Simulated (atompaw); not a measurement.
**nickel: PAW (atompaw) pseudisation with PBE, scalar-relativistic reference atom.**

Input for atompaw 4.2.0.5:

```
Ni 28
GGA-PBE scalarrelativistic loggrid 1500 logderivrange -11 5 401
4 4 3 0 0 0
4 0 1
4 1 0
3 2 8
0 0 0
c
c
v
v
c
v
v
v
2
1.50 1.10 1.10 0.95
n
n
y
-0.6
n
bloechl besselshape
bessel
PWSCFOUT
UPFDX 0.0125d0 UPFXMIN -7.d0 UPFZMESH 28.d0
END
```

Command:

```bash
atompaw < Ni.input > Ni.log
```

Resulting log (summary file):

```
[... start of the log left out ...]

 Radial integration grid is logarithmic
 r0 =   2.9784097E-04 h =   8.3395472E-03   n =      1500 rmax =   8.0000000E+01

 Scalar relativistic calculation

 SCatom converged in   1 iterations
   nz     =  28.00
   delta  =       6.902036386646E-18

 Valence Electron Orbital energies:
  n  l      occupancy      energy
   3  0      2.0000000E+00 -8.8322007E+00
   4  0      1.0000000E+00 -9.6901884E-01
   3  1      6.0000000E+00 -5.9174465E+00
   4  1      0.0000000E+00 -5.5730115E-01
   3  2      8.0000000E+00 -1.3174303E+00

 Total energy
   Total                    :    -3040.38916320691260
   Valence                  :     -427.95740116563303

 PAW parameters:
       lmax =            2
         rc =    1.5101495597336740
        irc =         1024
   rc_shape =    1.0999143981657395
    rc_vloc =    1.0999143981657395
    rc_core =   0.95448706211548751

iter nodes cp cpmin cpmax 999 1 1.0735857E+00 4.8651272E-01 1.0000000E+02
iter nodes del 999 1 -0.44440331317278181
bsolv iter cp 1000 0.62918234523954419
iter nodes cp cpmin cpmax 1000 1 6.2918235E-01 4.8651272E-01 1.0000000E+02
iter nodes del 1000 1 -0.91881320375323439
terminating projector 1000
```

The run stopped because the iteration for the Blöchl projector did not settle.

The run took about 2.2 s on one core of a shared server CPU.
